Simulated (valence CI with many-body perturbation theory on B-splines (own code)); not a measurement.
# Es XVIII: calculated level list

Computed by relativistic CI+MBPT: four valence electrons over a frozen Dirac-Fock core [Xe] 4f14 5d10, a basis of 7 s, 7 p, 7 d, 7 f, 4 g, 2 h functions for each j, with the one-electron correlation potential Σ1 (screened to all orders), the two-electron term Σ2, the three-electron term Σ3, Breit, model QED; selected single and double excitations, second order for the rest, scaled by the run's own slope (own B-spline code, finite nucleus).

No measured spectrum was set against this ion. As an estimate, terms of the open shell hold to a few per cent of their energy, and close levels can change places; configurations with another count of f electrons can be misplaced by thousands of cm⁻¹.

Levels 181 to 225 of 236, with energies above the lowest level, (5f5/2^2 6s^2) J=4. "Leading %" is the weight of the configuration and term that name the level; weights of strongly mixed levels are sums over their largest components and can fall short. In the jj column 3d3/2^4 stands for four electrons in 3d with j = 3/2.

| No. | Configuration | Term | J | E (eV) | Leading % | Second component | Leading jj |
| --- | --- | --- | --- | --- | --- | --- | --- |
| 181 | 5f4 | 5F | 3 | 57.713 | 47 | 19 % 5f4 3F | 5f5/2^3 5f7/2 (83 %) |
| 182 | 5f2 6s 6p | 5F° | 3 | 57.793 | 38 | 17 % 5f2 6s 6p 5D° | 5f5/2^2 6s 6p3/2 (57 %) |
| 183 | 5f4 | 5G | 3 | 57.910 | 41 | 25 % 5f4 3G | 5f5/2^3 5f7/2 (79 %) |
| 184 | 5f4 | 5I | 7 | 57.925 | 39 | 35 % 5f4 3K | 5f5/2^3 5f7/2 (68 %) |
| 185 | 5f3 6p | 5K | 6 | 58.154 | 51 | 14 % 5f3 6p 3I | 5f5/2^2 5f7/2 6p1/2 (94 %) |
| 186 | 5f4 | 3K | 8 | 58.316 | 29 | 19 % 5f4 3M | 5f5/2^3 5f7/2 (79 %) |
| 187 | 5f4 | 3G | 5 | 58.409 | 13 | 11 % 5f3 6p 5I | 5f5/2^2 5f7/2 6p1/2 (55 %) |
| 188 | 5f2 6s 6p | 3H° | 6 | 58.577 | 40 | 35 % 5f2 6s 6p 5G° | 5f5/2 5f7/2 6s 6p3/2 (84 %) |
| 189 | 5f4 | 5S | 2 | 58.595 | 37 | 29 % 5f4 3P | 5f5/2^3 5f7/2 (76 %) |
| 190 | 5f2 6s 6p | 5I° | 7 | 58.618 | 64 | 26 % 5f2 6s 6p 5H° | 5f5/2 5f7/2 6s 6p3/2 (84 %) |
| 191 | 5f 6s 6p2 | 5G° | 3 | 58.624 | 34 | 15 % 5f 6s 6p2 3G° | 5f5/2 6s 6p1/2 6p3/2 (78 %) |
| 192 | 5f2 6s 6p | 5G° | 5 | 58.751 | 43 | 17 % 5f2 6s 6p 5F° | 5f5/2 5f7/2 6s 6p3/2 (91 %) |
| 193 | 5f4 | 5G | 2 | 58.850 | 30 | 14 % 5f3 6p 3F | 5f5/2^3 6p1/2 (45 %) |
| 194 | 5f3 6p | 3D | 1 | 58.905 | 37 | 19 % 5f3 6p 5F | 5f5/2^3 6p1/2 (83 %) |
| 195 | 5f 6s 6p2 | 5F° | 2 | 59.103 | 29 | 24 % 5f 6s 6p2 5G° | 5f5/2 6s 6p1/2 6p3/2 (86 %) |
| 196 | 5f3 6p | 5I | 5 | 59.109 | 17 | 14 % 5f4 3G | 5f5/2^2 5f7/2 6p1/2 (47 %) |
| 197 | 5f2 6s 6p | 3H° | 4 | 59.135 | 37 | 36 % 5f2 6s 6p 5G° | 5f5/2 5f7/2 6s 6p3/2 (80 %) |
| 198 | 5f3 6p | 5H | 3 | 59.160 | 37 | 24 % 5f3 6p 3G | 5f5/2^3 6p1/2 (73 %) |
| 199 | 5f4 | 5F | 4 | 59.163 | 34 | 14 % 5f4 3F | 5f5/2^3 5f7/2 (48 %) |
| 200 | 5f4 | 3K | 6 | 59.207 | 59 | 25 % 5f4 5I | 5f5/2^2 5f7/2^2 (67 %) |
| 201 | 5f2 6s 6p | 3D° | 1 | 59.242 | 28 | 24 % 5f 6s 6p2 5F° | 5f5/2 5f7/2 6s 6p3/2 (52 %) |
| 202 | 5f4 | 3P | 0 | 59.325 | 46 | 41 % 5f4 5D | 5f5/2^4 (78 %) |
| 203 | 5f2 6s 6p | 5G° | 5 | 59.364 | 21 | 18 % 5f2 6s 6p 5H° | 5f5/2 5f7/2 6s 6p3/2 (83 %) |
| 204 | 5f2 6s 6p | 5G° | 3 | 59.566 | 41 | 37 % 5f2 6s 6p 3G° | 5f5/2 5f7/2 6s 6p3/2 (68 %) |
| 205 | 5f 6s 6p2 | 5G° | 4 | 59.581 | 43 | 22 % 5f 6s 6p2 3G° | 5f5/2 6s 6p1/2 6p3/2 (74 %) |
| 206 | 5f4 | 3L | 7 | 59.681 | 44 | 40 % 5f4 5I | 5f5/2^2 5f7/2^2 (52 %) |
| 207 | 5f3 6p | 3H | 4 | 59.706 | 11 | 11 % 5f3 6p 3G | 5f5/2^2 5f7/2 6p1/2 (71 %) |
| 208 | 5f2 6s 6p | 5D° | 2 | 59.788 | 34 | 24 % 5f2 6s 6p 3D° | 5f5/2 5f7/2 6s 6p3/2 (85 %) |
| 209 | 5f2 6s 6p | 5F° | 4 | 59.822 | 28 | 12 % 5f2 6s 6p 3H° | 5f5/2 5f7/2 6s 6p3/2 (58 %) |
| 210 | 5f 6s 6p2 | 5F° | 1 | 59.853 | 46 | 16 % 5f2 6s 6p 5D° | 5f5/2 6s 6p1/2 6p3/2 (66 %) |
| 211 | 5f3 6p | 5F | 2 | 59.881 | 16 | 12 % 5f3 6p 5G | 5f5/2^2 5f7/2 6p1/2 (44 %) |
| 212 | 5f2 6s 6p | 3F° | 3 | 59.887 | 33 | 18 % 5f2 6s 6p 3G° | 5f5/2 5f7/2 6s 6p3/2 (72 %) |
| 213 | 5f3 6p | 5K | 7 | 59.914 | 25 | 24 % 5f3 6p 3K | 5f5/2^2 5f7/2 6p1/2 (63 %) |
| 214 | 5f3 6p | 5P | 1 | 59.941 | 26 | 11 % 5f4 5D | 5f5/2^2 5f7/2 6p1/2 (74 %) |
| 215 | 5f2 6s 6p | 3I° | 6 | 59.958 | 37 | 18 % 5f2 6s 6p 5H° | 5f5/2 5f7/2 6s 6p3/2 (51 %) |
| 216 | 5f4 | 5I | 8 | 59.997 | 43 | 32 % 5f4 3M | 5f5/2^2 5f7/2^2 (62 %) |
| 217 | 5f3 6p | 3I | 5 | 60.089 | 17 | 10 % 5f4 5F | 5f5/2^2 5f7/2 6p1/2 (72 %) |
| 218 | 5f2 6s 6p | 3G° | 4 | 60.125 | 43 | 17 % 5f2 6s 6p 3F° | 5f5/2 5f7/2 6s 6p3/2 (74 %) |
| 219 | 5f4 | 3H | 4 | 60.145 | 27 | 14 % 5f4 5F | 5f5/2^2 5f7/2^2 (68 %) |
| 220 | 5f4 | 5F | 2 | 60.169 | 15 | 14 % 5f3 6p 5G | 5f5/2^2 5f7/2^2 (30 %) |
| 221 | 5f3 6p | 5G | 3 | 60.208 | 14 | 12 % 5f3 6p 5F | 5f5/2^2 5f7/2 6p1/2 (72 %) |
| 222 | 5f2 6s 6p | 5I° | 8 | 60.211 | 93 | 6 % 5f2 6s 6p 3K° | 5f7/2^2 6s 6p3/2 (64 %) |
| 223 | 5f2 6s 6p | 5S° | 2 | 60.344 | 26 | 23 % 5f2 6s 6p 5P° | 5f5/2^2 6s 6p3/2 (45 %) |
| 224 | 5f4 | 5G | 4 | 60.393 | 35 | 10 % 5f3 6p 3H | 5f5/2^2 5f7/2^2 (40 %) |
| 225 | 5f2 6s 6p | 3G° | 5 | 60.489 | 45 | 14 % 5f2 6s 6p 5G° | 5f5/2 5f7/2 6s 6p3/2 (86 %) |

Where two levels of one J and parity lie close, their mixing, g and order are uncertain.

Time and hardware: the calculation behind this took 5.1 min of wall time on one thread of Intel Xeon at 2.3 GHz. The host was shared with other jobs.
